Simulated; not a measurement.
A structure relaxed at PBE-D4/def2-SVP, charge 0, singlet:

```tsv
atom	x (Å)	y (Å)	z (Å)
C1	0.5220	0.3254	1.2391
C2	-0.5593	1.0869	0.6476
B3	0.5641	-0.3118	-1.4329
B4	-0.5216	-1.2973	-0.7166
B5	0.8581	0.9640	-0.3278
B6	-0.8677	-0.6025	0.8107
B7	0.9488	-0.8563	0.2599
B8	-0.9386	0.4727	-0.7723
H9	0.9519	0.5638	2.2188
H10	-1.0184	1.9513	1.1411
H11	1.1053	-0.3794	-2.5093
H12	-1.0339	-2.3211	-1.0981
H13	1.5776	1.9287	-0.4013
H14	-1.6033	-0.9586	1.6971
H15	1.8457	-1.5774	0.6273
H16	-1.8306	1.0115	-1.3834
```

(1) Give its formula, name or SMILES and point group.

(2) Summarise the bond lengths by kind (pairs closer than 1.2 times the sum of covalent radii, bridged metal pairs left out).

Results:

(1) closo-1,2-C2B6 (C₂H₈B₆). Point group C2v (tolerance 0.1 Å).

(2) 11 × B–B 1.63 to 1.92 Å; 6 × B–C 1.59 to 1.73 Å; 1 × C–C 1.45 Å; 6 × B–H 1.21 Å; 2 × C–H 1.10 Å.

The PBE-D4/def2-SVP relaxation behind this (16 atoms in its input) took 30 s of wall time on 4 threads of Intel Xeon at 2.5 GHz. The host was shared, and the program was a development build.
